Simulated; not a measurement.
Reactions of BFH₄OSi (`FBO[SiH3]`).

Calculated with an electronic-structure code (gas phase, PBE0-D4/def2-TZVP geometries, no zero-point term in ΔE). CCSD(T)/CBS is the MP2 limit (def2-TZVPP, def2-QZVPP) plus CCSD(T) − MP2 in def2-TZVPP, frozen cores. This one scheme is used for every species. DFT in def2-TZVPP. B3LYP here is the variant with VWN-RPA as its local correlation; programs differ in this. For Ge, Sc outer-core shells are correlated without core-valence functions, which leaves a few kJ/mol of doubt a bond. Scalar relativity is left out up to krypton. Each species was taken in one conformer, which may not be the lowest.

| reaction | CCSD(T)/CBS(def2) (eV) |
| --- | --- |
| `FBO[SiH3]` + `C[CH2][GeH2][CH3]` → `C[CH2][GeH2][SiH3]` + `COBF` | 1.58 |
| `FBO[SiH3]` + `O[SiH2]O[SiH2]F` → `BO[SiH3]` + `O[SiH2]O[SiH](F)F` | -0.08 |
| `FBO[SiH3]` + `NC(O)(O)F` → `OC(O)(F)N[SiH3]` + `OBF` | 0.44 |
| `FBO[SiH3]` + ethane → `CCBO[SiH3]` + H–F | 1.57 |
| `FBO[SiH3]` + H₂O → `OBF` + silanol | ? |
| `FBO[SiH3]` + `COC(O)C=O` → `OB(F)O[SiH3]` + `COCC=O` | -1.71 |
| `FBO[SiH3]` + `C=C(S)Cl` → `C=C(Cl)S[SiH3]` + `OBF` | ? |
| `FBO[SiH3]` + `[NH2][Sc]([OH])[OH]` → `[NH2][Sc]([OH])[O][SiH3]` + `OBF` | -0.31 |
| `FBO[SiH3]` + `C#CC(=O)S` → `O=C(S)BF` + `C#CO[SiH3]` | ? |
| `FBO[SiH3]` + `C=O` → `O=CBO[SiH3]` + H–F | 1.55 |

Q: Fill in the missing values. (An estimate is asked.)

A: The calculation gave: `FBO[SiH3]` + H₂O → `OBF` + silanol: +0.03 eV; `FBO[SiH3]` + `C=C(S)Cl` → `C=C(Cl)S[SiH3]` + `OBF`: +0.30 eV; `FBO[SiH3]` + `C#CC(=O)S` → `O=C(S)BF` + `C#CO[SiH3]`: +2.46 eV.

Largest T1 diagnostic: 0.017, for `O=C(S)BF`.

Wall-clock times of runs on species here (2 to 14 atoms): PBE0-D4/def2-TZVPP single point (27 runs), 0.15 to 6 s each on 2 to 4 threads, plus one NVIDIA H100 GPU for 2 of the runs; PBE0-D4/def2-TZVP vibrational analysis (22 runs), 0.8 s to 4.2 min each on 2 to 4 threads, plus one NVIDIA H100 GPU for one of the runs. They ran on various AMD EPYC, Arm Neoverse and Intel Xeon processors (where recorded). Some hosts and some GPUs were shared with other jobs. The program was a development build.
